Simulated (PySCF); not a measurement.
All of these have the formula C5H12Si. Theory: PySCF, TDDFT CAM-B3LYP/def2-SVPD, vertical, gas phase, core orbitals frozen in the response. Geometries: GFN2-xTB; one conformer of each isolated species. Triplets are in the Tamm–Dancoff approximation. 'Strongest' means the level of largest summed f among the lowest 8 singlets; it needn't be the same kind of state in each.

**Question.** Rank by computed HOMO–LUMO gap, highest first.
A. `C=CCCC[SiH3]`
B. `CCC[C@@H]1C[SiH2]1`
C. `C1C[SiH]1C(C)C`
D. `[SiH3]C1CCCC1`

**Answer.** D (10.80 eV), A (9.96 eV), C (9.26 eV), B (9.03 eV).

```
            SMILES  gap (eV)  α (au)  T1 (eV)  strongest (eV)  first f ≥ 0.01 (nm)  LUMO (eV)    S1 mainly
     [SiH3]C1CCCC1     10.80    83.7     7.47            8.69                  158       1.23    H→L (92%)
      C=CCCC[SiH3]      9.96    89.9     4.50            7.47                  169       1.21  H→L+3 (51%)
    CC(C)[SiH]1CC1      9.26    87.1     5.27            6.58                  188       1.37  H→L+2 (90%)
CCC[C@@H]1C[SiH2]1      9.03    88.5     4.82            6.22                  199       1.16    H→L (95%)
```

H and L stand for HOMO and LUMO.

- `[SiH3]C1CCCC1`: Löwdin shares by element: HOMO carbon 47% or more, silicon 23% (atoms not listed hold the other 31%); LUMO silicon 24%, carbon 14% or more, hydrogen 6% or more (atoms not listed hold the other 56%).
- `C=CCCC[SiH3]`: Löwdin shares by element: HOMO carbon 81% or more (atoms not listed hold the other 19%); LUMO silicon 35%, carbon 18% or more, hydrogen 6% or more (atoms not listed hold the other 41%).
- `CC(C)[SiH]1CC1`: Löwdin shares by element: HOMO carbon 52% or more, silicon 28% (atoms not listed hold the other 20%); LUMO carbon 31% or more, silicon 13%, hydrogen 7% or more (atoms not listed hold the other 49%).
- `CCC[C@@H]1C[SiH2]1`: Löwdin shares by element: HOMO carbon 51% or more, silicon 29% (atoms not listed hold the other 19%); LUMO silicon 34%, hydrogen 22% or more, carbon 14% or more (atoms not listed hold the other 30%).

Without π bonds the low states are Rydberg-like; a valence basis with one diffuse set may place them up to an eV too high.

Cost: 4 timed runs behind this (TDDFT CAM-B3LYP/def2-SVPD; inputs of 18 atoms) took 83 to 95 s of wall time each, on one thread of Arm Neoverse N1. The hosts were shared with other jobs, which can slow a run.
